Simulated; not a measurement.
Polarisability of the francium ion Fr4+, [Hg] 6p3, at imaginary frequency. Calculated with a radial shooting solver on a logarithmic mesh with Libxc functionals: non-relativistic Kohn-Sham, LDA (Slater exchange, VWN5 correlation), spin-polarised, spherical densities, point nucleus; open shells are filled with parallel spins first (spin-orbit coupling, left out, can overturn this in heavy ions); relativity is left out, which matters for an element this heavy. Response by self-consistent Sternheimer equations with the Hartree and adiabatic LDA kernel.

| w (hartree) | alpha1(iw) (bohr^3) |
|---|---|
| 0.00266 | 9.751 |
| 0.0143 | 9.747 |
| 0.0360 | 9.728 |
| 0.0697 | 9.665 |
| 0.118 | 9.510 |
| 0.186 | 9.183 |
| 0.280 | 8.575 |
| 0.413 | 7.581 |
| 0.605 | 6.192 |
| 0.892 | 4.582 |
| 1.35 | 3.068 |
| 2.12 | 1.869 |
| 3.59 | 0.9885 |
| 6.94 | 0.3921 |
| 17.5 | 0.09630 |

Static values: alpha1 = 9.751 bohr^3 (1.445 angstrom^3; uncoupled 17.55). C6 = 63.08, triple-dipole C9 = 427.4 atomic units. One-pole (London) frequency 4 C6 / (3 alpha1^2) = 0.885 hartree, against 1.752 for minus the highest occupied eigenvalue. The dipole shielding factor is 0.954, as the force sum rule N/Z = 0.954 demands.

Time and hardware: the calculation behind this took 1.8 s on one thread (processor not recorded).
